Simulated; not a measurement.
Values are calculated unless marked as measured or tabulated.
All-electron atom: the actinium ion Ac+ in [Hg] 6p5.5 7s2 7p0.5 (fractional occupations, a model configuration). Level of theory: scalar-relativistic Kohn-Sham, TASK exchange with Perdew-Wang LDA correlation, spin-polarised, spherical densities, finite nucleus; open shells are filled with parallel spins first (spin-orbit coupling, left out, can overturn this in heavy ions); meta-GGA in the generalised Kohn-Sham scheme; Fermi nuclear charge, rms radius 5.6697 fm (a radial shooting solver on a logarithmic mesh with Libxc functionals).

X-ray form factor f0, the Fourier transform of the density (f0(0) = 88):

| sin(theta)/lambda (1/angstrom) | f0 (electrons) |
|---|---|
| 0.05 | 86.330 |
| 0.1 | 82.554 |
| 0.15 | 78.380 |
| 0.2 | 74.295 |
| 0.25 | 70.289 |
| 0.3 | 66.433 |
| 0.4 | 59.513 |
| 0.5 | 53.637 |
| 0.6 | 48.533 |
| 0.8 | 40.186 |
| 1 | 33.857 |
| 1.25 | 27.738 |
| 1.5 | 22.940 |
| 2 | 16.783 |

Timing: the calculation behind this took 0.38 s of wall time on one thread (processor not recorded).
